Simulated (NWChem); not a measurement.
C₂H₉AlO; SMILES of its parts O(C)C.[AlH3]

```xyz
13

Al    -0.1972     1.5292    -0.0584
H     -1.6963     1.6986     0.5124
H      1.0498     2.0588     0.8168
H     -0.0191     1.5299    -1.6665
C      1.3345    -1.0129     0.1360
O      0.0236    -0.4523     0.2941
C     -1.0351    -1.3238    -0.1267
H      1.5446    -1.2220    -0.9353
H      2.0498    -0.2629     0.5195
H      1.4113    -1.9488     0.7272
H     -0.9964    -2.2647     0.4603
H     -0.9493    -1.5491    -1.2117
H     -1.9832    -0.7919     0.0725
```
Atoms are numbered in this order, from 1.

Level: PBE-D3(BJ)/def2-SVP (NWChem), optimised geometry, unscaled harmonic frequencies. 

Question: List the harmonic frequencies with IR intensities, and the thermochemistry.

Answer: 
```tsv
frequency (cm⁻¹)	IR intensity (km/mol)
89	0.7
109	2.2
198	0.0
210	2.5
240	1.1
297	9.9
452	26.6
497	24.9
501	18.3
739	531.2
747	180.4
754	164.7
913	36.4
1071	54.0
1118	1.3
1140	70.7
1157	3.8
1228	2.2
1387	5.0
1406	7.0
1406	6.5
1413	12.0
1421	19.2
1439	7.4
1803	257.6
1822	288.9
1827	54.6
2955	20.9
2960	35.5
3047	34.3
3052	0.1
3107	0.2
3108	0.6
```

| Item | Result |
|---|---|
| zero-point energy | 62.3 kcal/mol |
| thermal correction to the enthalpy at 298.15 K (with zero-point energy) | 67.6 kcal/mol |
| heat capacity Cv | 25.5 cal/(mol K) |
| entropy at 298.15 K and 1 atm (symmetry number 1) | 82.3 cal/(mol K) |
| dipole moment | 5.10 D |

Rigid rotor and harmonic oscillator; modes under 100 cm⁻¹ make the entropy uncertain.
